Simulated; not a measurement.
Species: Db3+. Configuration: [Rn] 5f12 6d4 (not the ground configuration).

All-electron calculation, Dirac Kohn-Sham, LDA (Slater exchange, Perdew-Wang correlation), spin-unpolarised, spherical densities, point nucleus; open shells are shared between the two j in proportion to 2j + 1. Program: a radial shooting solver on a logarithmic mesh with Libxc functionals.

Energy parts (Ry):
| part | energy |
|---|---|
| total | -79539.6865 |
| kinetic | 107701.8882 |
| electron-nucleus | -214699.5920 |
| Hartree | 28652.4424 |
| exchange-correlation | -1194.4252 |

Orbitals (lengths in bohr, moments of r in powers of bohr):
orbital,occ.,eigenvalue (Ry),<1/r>,small-component weight
1s1/2,2,-11887.62,161.8,1.76e-01
2s1/2,2,-2344.754,42.28,4.27e-02
2p1/2,2,-2268.406,42.01,4.29e-02
2p3/2,4,-1710.908,26.60,3.38e-02
3s1/2,2,-618.1300,15.00,1.49e-02
3p1/2,2,-583.8686,14.85,1.49e-02
3p3/2,4,-451.0288,10.74,1.22e-02
3d3/2,4,-400.5531,10.65,1.21e-02
3d5/2,6,-376.1770,9.959,1.15e-02
4s1/2,2,-171.6714,6.407,5.69e-03
4p1/2,2,-155.7652,6.275,5.57e-03
4p3/2,4,-118.8935,4.868,4.53e-03
4d3/2,4,-94.87130,4.701,4.31e-03
4d5/2,6,-88.56108,4.457,4.09e-03
4f5/2,6,-56.90232,4.233,3.74e-03
4f7/2,8,-55.09911,4.141,3.65e-03
5s1/2,2,-43.54220,2.937,2.06e-03
5p1/2,2,-36.79999,2.817,1.95e-03
5p3/2,4,-26.73180,2.272,1.54e-03
5d3/2,4,-17.12355,2.062,1.31e-03
5d5/2,6,-15.65053,1.962,1.23e-03
6s1/2,2,-8.83112,1.265,5.56e-04
6p1/2,2,-6.62845,1.147,4.68e-04
6p3/2,4,-4.77354,0.9171,3.26e-04
5f5/2,5.14286,-4.69626,1.534,7.93e-04
5f7/2,6.85714,-4.43212,1.494,7.59e-04
6d3/2,1.6,-2.36282,0.6784,1.79e-04
6d5/2,2.4,-2.21390,0.6409,1.61e-04

The highest occupied level is 6d5/2 at -30.122 eV. The density falls to 0.001 e/bohr^3 at r = 3.69 bohr. Summed over all electrons, <r^2> = 53.80 bohr^2, which gives a Langevin (diamagnetic) susceptibility term of -42.6 x 10^-6 cm^3/mol.

The run behind this took 0.24 s of wall time on one thread (processor not recorded).
